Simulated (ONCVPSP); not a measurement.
# Md ONCV: all-electron and pseudo phase curves

Md (Z = 101), optimised norm-conserving Vanderbilt (ONCV), made with ONCVPSP 4.0.1 (PBE, scalar-relativistic). Core [Xe] 4f14 5d10 5f12, reference 6s2 6p6 6d1 7s2. Waves: 6s+7s: rc 2.30 bohr, ncon 3, nbas 7, qcut 4.4 1/bohr, 2 projectors; 6p: rc 2.20 bohr, ncon 4, nbas 9, qcut 5.5 1/bohr, local; 6d: rc 4.00 bohr, ncon 4, nbas 8, qcut 3.8 1/bohr, 2 projectors, debl 3.9 Ha. Local part: the p channel. Core correction: Teter function, fcfact 4, rcfact 1.25.

The phase is arctan(r·R′/R) of the radial function R(r), unwrapped; energies in Ha, scanned from -4 to 5 Ha. A pole is an energy at which the radial function vanishes at the test radius. The pseudo phase is shifted by a multiple of π to meet the all-electron one at the reference energy, and phase errors are pseudo minus all-electron; the curves can meet again beyond the range given. Levels narrower than the energy grid can be missing from the lists of poles.

Q: For each channel, where are the poles, and over which energies does the pseudopotential scatter like the atom?

A:

| channel | radius (bohr) | reference energy (Ha) | poles, all-electron | poles, pseudo | unbroken range about the reference energy with phases within 0.05 rad | phase error 1 Ha above the reference energy (rad) |
| --- | --- | --- | --- | --- | --- | --- |
| s | 2.34 | -0.18 | -2.37, 2.57 | -2.37, 2.19 | below 2.4 | -0.010 |
| p | 2.23 | -1.06 | -0.64, 4.93 | -0.66, 3.40 | -1.5 to 0.0 | -0.039 |
| d | 4.05 | -0.06 | 0.07, 1.34, 3.50 | 0.02, 1.21, 3.50, 4.31 | -0.1 to 0.0 | -0.098 |

Note: no bound ghost flagged; GHOST(+) flagged for d at 115.9 eV.

Phases in the p channel:

```tsv
E (Ha)	all-electron	pseudo
-3.98	1.351	1.348
-3.74	1.339	1.336
-3.50	1.325	1.321
-3.26	1.308	1.303
-3.02	1.287	1.281
-2.78	1.259	1.252
-2.54	1.222	1.212
-2.30	1.167	1.155
-2.06	1.079	1.061
-1.82	0.906	0.877
-1.58	0.456	0.407
-1.34	-0.594	-0.618
-1.10	-1.228	-1.229
-0.86	-1.460	-1.462
-0.62	-1.577	-1.585
-0.38	-1.655	-1.673
-0.14	-1.718	-1.750
0.10	-1.779	-1.835
0.34	-1.847	-1.948
0.58	-1.933	-2.132
0.82	-2.055	-2.498
1.06	-2.254	-3.221
1.30	-2.616	-3.903
1.54	-3.211	-4.233
1.78	-3.781	-4.396
2.02	-4.112	-4.492
2.26	-4.294	-4.555
2.50	-4.403	-4.601
2.74	-4.475	-4.638
2.98	-4.527	-4.668
3.22	-4.566	-4.694
3.46	-4.597	-4.719
3.70	-4.622	-4.742
3.94	-4.644	-4.766
4.18	-4.663	-4.793
4.42	-4.680	-4.822
4.66	-4.696	-4.859
4.90	-4.711	-4.907
```

Run time: the ONCVPSP run behind this needed 5.4 s (wall time) on one thread (processor not recorded).
